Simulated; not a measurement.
Values are calculated unless marked as measured or tabulated.
Mean orbital radii <r> (bohr) of neutral neptunium, [Rn] 5f4 6d1 7s2, at several levels of relativity; Dirac values are averaged over j with weights 2j + 1. Spin-unpolarised spherical Kohn-Sham, BLYP, point nucleus unless stated (finite: rms radius 5.7436 fm), a radial shooting solver on a logarithmic mesh with Libxc functionals. A level marked "c x" has the speed of light scaled by that factor and shares open shells by 2j + 1; other Dirac levels either fill j = l - 1/2 first or share by 2j + 1.

shell  non-rel.  scalar-rel.  Dirac, 2j+1 shares  Dirac, low j first  change of magnitude, last against first (%)
4s       0.3606       0.3145              0.3143              0.3143                                       -12.82
4p       0.3598       0.3395              0.3371              0.3371                                        -6.31
4d       0.3556       0.3520              0.3522              0.3522                                        -0.94
4f       0.3417       0.3474              0.3479              0.3479                                        +1.83
5s       0.7426       0.6524              0.6531              0.6532                                       -12.04
5p       0.7737       0.7354              0.7316              0.7318                                        -5.42
5d       0.8591       0.8616              0.8633              0.8638                                        +0.56
6s        1.658        1.435               1.439               1.440                                       -13.14
6p        1.869        1.783               1.775               1.779                                        -4.84
5f        1.251        1.415               1.425               1.438                                       +14.95
6d        2.938        3.271               3.282               3.326                                       +13.21
7s        4.638        4.003               4.007               4.028                                       -13.14

Run times: 4 timed runs behind this took 0.13 to 0.23 s of wall time each, on one thread (processor not recorded).
